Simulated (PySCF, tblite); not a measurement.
Isomers of [C6H8FNP]+ (charge +1). Calculated harmonic vibrations of the isolated species, GFN2-xTB (tblite), most abundant isotopes, no scaling. Errors from tens to a few hundred cm⁻¹ against measured bands are possible. Modes of hydrogen on phosphorus can be 10 to 20 % off. One conformer each.

Electronic energies: PBE0/pcSseg-1 single points on the GFN2-xTB geometries (PySCF, gas phase).

```csv
SMILES,"electronic energy, lowest = 0 (kcal/mol)"
N[PH2+]c1cccc(F)c1,0.0
CC1=C(F)[P@@H+]1CCC#N,71.4
N[PH2+]c1ccc(F)cc1,0.5
```

Task: How do GFN2-xTB zero-point energies change the relative energies?

Result: 
| SMILES | ZPE (kcal/mol) | of it from modes above 1550 cm⁻¹ | electronic (kcal/mol) | with ZPE, lowest = 0 (kcal/mol) | lowest mode (cm⁻¹) | rings |
| --- | --- | --- | --- | --- | --- | --- |
| N[PH2+]c1cccc(F)c1 | 77.3 | 38.6 | 0.0 | 0.0 | 44 | 1 |
| N[PH2+]c1ccc(F)cc1 | 77.1 | 38.7 | 0.5 | 0.3 | 18i | 1 |
| CC1=C(F)[P@@H+]1CCC#N | 76.0 | 39.1 | 71.4 | 70.1 | 33 | 1 |

The zero-point energies span 1.3 kcal/mol, from `CC1=C(F)[P@@H+]1CCC#N` to `N[PH2+]c1cccc(F)c1`. Slightly imaginary modes are left out of the zero-point energy: `N[PH2+]c1ccc(F)cc1` 17.8i cm⁻¹. The order is unchanged.

Task: And how do the electronic energies of GFN2-xTB itself compare?

Result: `N[PH2+]c1cccc(F)c1` 0.0; `N[PH2+]c1ccc(F)cc1` 1.3; `CC1=C(F)[P@@H+]1CCC#N` 91.6 kcal/mol, lowest = 0. Against the energies above, taken from the same isomer `N[PH2+]c1cccc(F)c1`, the largest difference is 20.2 kcal/mol.

Wall time of the runs with 17 atoms in the input: PBE0/pcSseg-1 NMR shielding in PySCF (3 runs), 26 to 40 s each. They ran on one thread of Arm Neoverse V1 or Arm Neoverse V2. Each time covers all that its run computed. The hosts were shared, so the times are rough.
